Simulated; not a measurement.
Fr3+, 84 electrons, occupied as [Hg] 6p4. Calculated with a radial shooting solver on a logarithmic mesh with Libxc functionals: Dirac Kohn-Sham, LDA (Slater exchange, Perdew-Zunger correlation), spin-unpolarised, spherical densities, finite nucleus; open shells fill j = l - 1/2 first; Fermi nuclear charge, rms radius 5.6951 fm.

Radial electron density D(r) = 4 pi r^2 rho(r):

| r (bohr) | D(r) (e/bohr) |
|---|---|
| 0.001696 | 34.33 |
| 0.001975 | 41.38 |
| 0.002299 | 49.49 |
| 0.002698 | 59.14 |
| 0.003141 | 69.27 |
| 0.003657 | 80.11 |
| 0.004291 | 91.91 |
| 0.004996 | 103.0 |
| 0.005816 | 113.1 |
| 0.00677 | 121.7 |
| 0.007945 | 128.0 |
| 0.009249 | 130.9 |
| 0.01077 | 130.5 |
| 0.01254 | 127.2 |
| 0.01471 | 121.8 |
| 0.01713 | 117.2 |
| 0.01994 | 115.6 |
| 0.02321 | 119.0 |
| 0.02724 | 129.0 |
| 0.03171 | 142.9 |
| 0.03691 | 156.7 |
| 0.04332 | 165.4 |
| 0.05043 | 163.7 |
| 0.05871 | 153.1 |
| 0.06834 | 139.8 |
| 0.0802 | 132.8 |
| 0.09337 | 138.3 |
| 0.1087 | 151.3 |
| 0.1265 | 158.8 |
| 0.1485 | 148.5 |
| 0.1729 | 123.7 |
| 0.2013 | 100.7 |
| 0.2362 | 94.52 |
| 0.2749 | 103.9 |
| 0.3201 | 110.7 |
| 0.3726 | 101.1 |
| 0.4373 | 76.11 |
| 0.5091 | 52.52 |
| 0.5926 | 38.79 |
| 0.6899 | 33.49 |
| 0.8096 | 29.76 |
| 0.9425 | 24.18 |
| 1.097 | 17.56 |
| 1.277 | 12.11 |
| 1.499 | 8.402 |
| 1.745 | 6.115 |
| 2.032 | 4.259 |
| 2.384 | 2.542 |
| 2.775 | 1.291 |
| 3.231 | 0.5250 |
| 3.761 | 0.1648 |
| 4.414 | 0.03534 |
| 5.139 | 0.005777 |
| 5.982 | 0.0006400 |

D(r) has 4 maxima, at r = 0.00978, 0.0458, 0.127, 0.320 bohr, and minima at 0.0196, 0.0808, 0.229 bohr, inside which lie 2.06, 10.99, 30.21 electrons.

Cost: the run behind this took 0.17 s on one thread (processor not recorded).
